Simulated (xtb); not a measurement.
Intended: CH5N2, charge +1, singlet, geometry from GFN2-xTB, atoms displaced at random by about 0.06 Å a coordinate, GFN2-xTB in xtb 6.7.1.

xtb was given this input:
```
$ xtb mol.xyz --gfn 2 --chrg 1 --uhf 0 --opt --iterations 3 --json

# file mol.xyz
8

N      1.23129697     0.10034417     0.11973746
C     -0.00570217    -0.45786909     0.16084521
N     -1.17308198     0.04458669    -0.13068753
H      1.24801774     0.99535791    -0.31718823
H      1.88381708    -0.21989387     0.30861329
H      0.00933435    -1.38462482     0.61550623
H     -1.10483655     1.11005827    -0.48608644
H     -2.04144347    -0.44485529    -0.15038035
```

What the program printed (banner, timings and long lists left out):

```
          :  Broyden damping             0.4000000          :
          :  net charge                          1          :
          :  unpaired electrons                  0          :
          ...................................................

 iter      E             dE          RMSdq      gap      omega  full diag
   1    -10.1785833 -0.101786E+02  0.511E+00    3.89       0.0  T
   2    -10.2455205 -0.669372E-01  0.325E+00    5.49       1.0  T
   3    -10.2618450 -0.163245E-01  0.172E+00    4.90       1.0  T

   *** convergence criteria cannot be satisfied within 3 iterations ***

         #    Occupation            Energy/Eh            Energy/eV
      -------------------------------------------------------------
         1        2.0000           -0.9193727             -25.0174
       ...           ...                  ...                  ...
         3        2.0000           -0.8355293             -22.7359
         4        2.0000           -0.8201289             -22.3168
         5        2.0000           -0.7868156             -21.4103
         6        2.0000           -0.7638509             -20.7854
         7        2.0000           -0.7534649             -20.5028
ERROR STOP

Error termination. Backtrace:
         8        2.0000           -0.7075143             -19.2524
         9        2.0000           -0.6577209             -17.8975 (HOMO)
        10                         -0.4775109             -12.9937 (LUMO)
        11                         -0.2744565              -7.4683
        12                         -0.1584101              -4.3106
        13                         -0.0850419              -2.3141
        14                          0.0307187               0.8359
       ...                                ...                  ...
        17                          0.8033568              21.8605
      -------------------------------------------------------------
                  HL-Gap            0.1802101 Eh            4.9038 eV
             Fermi-level           -0.5676159 Eh          -15.4456 eV

########################################################################
[ERROR] Program stopped due to fatal error
-3- Single point calculation terminated
-2- xtb_calculator_singlepoint: Electronic structure method terminated
-1- scf: Self consistent charge iterator did not converge
########################################################################

abnormal termination of xtb
```

**Question.** Diagnose this run.

**Answer.** --iterations 3 is too few SCF cycles. The run doesn't converge: `-1- scf: Self consistent charge iterator did not converge`. Mend: leave the default.
```diff
-$ xtb mol.xyz --gfn 2 --chrg 1 --uhf 0 --opt --iterations 3 --json
+$ xtb mol.xyz --gfn 2 --chrg 1 --uhf 0 --opt --json
```
The mended run converges to -10.09767 Eh.
